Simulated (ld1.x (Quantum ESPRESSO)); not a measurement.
# Cutoff test, Nb, TM

| Quantity | Value |
| --- | --- |
| Element | Nb |
| Generator | ld1.x (Quantum ESPRESSO) 7.5 |
| Type | norm-conserving Troullier–Martins (Kleinman–Bylander form) |
| Functional | LDA (PZ) |
| Relativity | fully relativistic |
| Frozen core | [Ar] 3d10 4s2 |
| Valence charge | 11 |
| Reference configuration | 4p6 4d4 5s0 5p0 (charge +1) |
| Partial waves | 4p (bound): rc 1.25 bohr; 4d (bound): rc 2.00 bohr; 5s (bound, empty): rc 2.60 bohr |
| Local potential | the s channel |
| Core correction | Bessel-smoothed model core inside 0.60 bohr |

Open shells are filled in proportion to 2j + 1 (rel_dist='average').

The pseudo-atom Hamiltonian at the reference potential is diagonalised in spherical Bessel functions j_l(qr) that vanish at 20 bohr, with q² up to the cutoff. All-electron valence levels (Ry): 4p1/2 -3.1293, 5p1/2 -0.4435, 4p3/2 -2.9728, 5p3/2 -0.4308, 4d3/2 -0.7094, 4d5/2 -0.6970, 5s -0.7153.

How do the lowest levels (Ry) of each channel move with the cutoff, and are there ghosts?

```csv
cutoff (Ry),p1/2 #1,p1/2 #2,p1/2 #3,p3/2 #1,p3/2 #2,d3/2 #1,d3/2 #2,d5/2 #1,s #1,s #2,f #1,f #2,Σ f·Δε (mRy)
8,-2.3996,-0.3715,-0.1186,-2.3601,-0.3669,-0.3178,-0.1011,-0.3200,-0.7121,-0.2019,-0.0578,0.0374,5441.5
15,-3.0364,-0.3839,-0.1213,-2.8894,-0.3779,-0.5266,-0.1337,-0.5252,-0.7150,-0.2026,-0.0578,0.0374,1224.3
25,-3.0575,-0.3841,-0.1213,-2.9049,-0.3780,-0.6863,-0.1458,-0.6759,-0.7153,-0.2026,-0.0578,0.0374,502.9
40,-3.1042,-0.3848,-0.1215,-2.9526,-0.3788,-0.7092,-0.1472,-0.6969,-0.7153,-0.2027,-0.0578,0.0374,131.6
55,-3.1257,-0.3853,-0.1216,-2.9701,-0.3792,-0.7093,-0.1472,-0.6970,-0.7153,-0.2027,-0.0578,0.0374,18.2
80,-3.1277,-0.3853,-0.1216,-2.9714,-0.3793,-0.7094,-0.1472,-0.6970,-0.7153,-0.2027,-0.0578,0.0374,9.1
110,-3.1290,-0.3854,-0.1216,-2.9726,-0.3793,-0.7094,-0.1472,-0.6971,-0.7153,-0.2027,-0.0578,0.0374,1.3
160,-3.1292,-0.3854,-0.1216,-2.9728,-0.3793,-0.7094,-0.1472,-0.6971,-0.7153,-0.2027,-0.0578,0.0374,0.2
400,-3.1293,-0.3854,-0.1216,-2.9728,-0.3793,-0.7094,-0.1472,-0.6971,-0.7153,-0.2027,-0.0578,0.0374,0.0
```

Result: no extra level below or beside the all-electron valence levels (p1/2, p3/2, d3/2, d5/2, s, f tested); 10 mRy is reached at 80 Ry and 1 mRy at 120 Ry.

Its largest configuration-test error is -629 meV.

Cost: the calculation behind this took 1.9 s of wall time on one thread (processor not recorded).
